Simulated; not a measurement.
Values are calculated unless marked as measured or tabulated.
The lawrencium ion Lr+, 102 electrons, occupied as [Rn] 5f14 7s2 (the NIST ground configuration).

Level of theory: non-relativistic Kohn-Sham, PBE, spin-unpolarised, spherical densities, point nucleus; relativity is left out, which matters for an element this heavy (a radial shooting solver on a logarithmic mesh with Libxc functionals).

Energy parts (hartree):
total: -33562.7651
kinetic: 33556.7461
electron-nucleus: -79628.4052
Hartree: 13033.6268
exchange-correlation: -524.7329

Orbitals (lengths in bohr, moments of r in powers of bohr):
orbital	occ.	eigenvalue (hartree)	<r>
1s	2	-4667.806	0.01467
2s	2	-828.3452	0.06114
2p	6	-804.5169	0.05148
3s	2	-216.5622	0.1509
3p	6	-204.6044	0.1427
3d	10	-182.2567	0.1230
4s	2	-57.89064	0.3156
4p	6	-52.14435	0.3132
4d	10	-41.36934	0.3057
4f	14	-26.25928	0.2858
5s	2	-12.93996	0.6328
5p	6	-10.55400	0.6532
5d	10	-6.29042	0.7070
6s	2	-1.96501	1.436
6p	6	-1.30446	1.611
5f	14	-1.15968	0.9208
7s	2	-0.35422	3.770

The highest occupied level is 7s at -9.639 eV. Summed over all electrons, <r^2> = 81.13 bohr^2, which gives a Langevin (diamagnetic) susceptibility term of -64.3 x 10^-6 cm^3/mol. The electron density at the nucleus is 7.917e+05 e/bohr^3. For comparison, the ionisation energy in NIST's Atomic Spectra Database is 14.54 eV (theoretical). In exact Kohn-Sham theory the highest level is minus the ionisation energy, but local and semilocal functionals leave it too shallow, through self-interaction and a potential that decays too fast; potentials with the right tail come closer.

The run behind this took 0.14 s on one thread (processor not recorded).
